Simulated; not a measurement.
Reactions of BFGeH6OSi (`[BH2][GeH2][O][SiH2]F`).

Computed with an electronic-structure code on PBE0-D4/def2-TZVP structures; ΔE is electronic, products minus reactants. CBS: MP2 limit from def2 TZ/QZ plus the TZ coupled-cluster correction, frozen cores. This one scheme is used for every species. Functionals use def2-TZVPP. For As, Br, Ge, Se outer-core shells are correlated without core-valence functions, which leaves a few kJ/mol of doubt a bond. Scalar relativity is left out up to krypton. Each species was taken in one conformer, which may not be the lowest.

```
                                                                        reaction  MP2/CBS(def2) (eV)  HF/CBS(def2) (eV)  ωB97M-V (eV)
                   `[BH2][GeH2][O][SiH2]F` + `CBS` → `BSBC` + `F[SiH2][O][GeH3]`               -0.96              -0.89         -0.91
           `[BH2][GeH2][O][SiH2]F` + `C#CCC` → `C#CC[SiH2]F` + `[BH2][GeH2][O]C`                1.90               2.02          1.79
 `[BH2][GeH2][O][SiH2]F` + `C[O][GeH3]` → `[BH2][GeH2][O]C` + `F[SiH2][O][GeH3]`               -0.04              -0.02         -0.05
              `[BH2][GeH2][O][SiH2]F` + `OBS` → `F[SiH2]OBS` + `[BH2][GeH2][OH]`                0.20               0.25          0.21
      `[BH2][GeH2][O][SiH2]F` + `C=C(S)S` → `C=C(S)S[SiH2]F` + `[BH2][GeH2][OH]`                0.62               0.96          0.65
   `[BH2][GeH2][O][SiH2]F` + `[CH3][GeH3]` → `F[SiH2][GeH3]` + `[BH2][GeH2][O]C`                2.25               2.28          2.09
`[BH2][GeH2][O][SiH2]F` + `[SiH3]C[AsH2]` → `B[AsH]C[SiH3]` + `F[SiH2][O][GeH3]`               -0.47              -0.30         -0.39
      `[BH2][GeH2][O][SiH2]F` + acetaldehyde → `[BH2][GeH2][CH]=O` + `CO[SiH2]F`                1.61               1.74          1.52
               `[BH2][GeH2][O][SiH2]F` + `ClBr` → `BBr` + `F[SiH2][O][GeH2][Cl]`               -3.46              -3.41         -3.28
         `[BH2][GeH2][O][SiH2]F` + `C[SeH]` → `F[SiH2][SeH]` + `[BH2][GeH2][O]C`                1.16               1.29          1.10
```

(1) Give the CCSD(T)/CBS values in the same order. (Estimate.)

Largest T1 diagnostic: 0.016, for `[BH2][GeH2][CH]=O`.

Results:

(1) The program gave: -0.88, 1.85, -0.04, 0.21, 0.66, 2.13, -0.41, 1.53, -3.27, 1.13 eV.

Wall-clock times of runs on species here (2 to 12 atoms): PBE0-D4/def2-TZVPP single point (25 runs), 0.75 to 6.5 s each; B97M-V/def2-TZVPP single point (20 runs), 2.1 to 16 s each; wB97M-V/def2-TZVPP single point (25 runs), 2.9 to 20 s each; PBE0-D4/def2-TZVP relaxation (25 runs), 6 s to 2.7 min each; CCSD(T)/def2-TZVPP single point (25 runs), 3 s to 6.8 min each; PBE0-D4/def2-TZVP vibrational analysis (20 runs), 11 s to 3.5 min each. They ran on 2 to 4 threads of various AMD EPYC, Arm Neoverse and Intel Xeon processors (where recorded). Some hosts were shared with other jobs. The program was a development build.
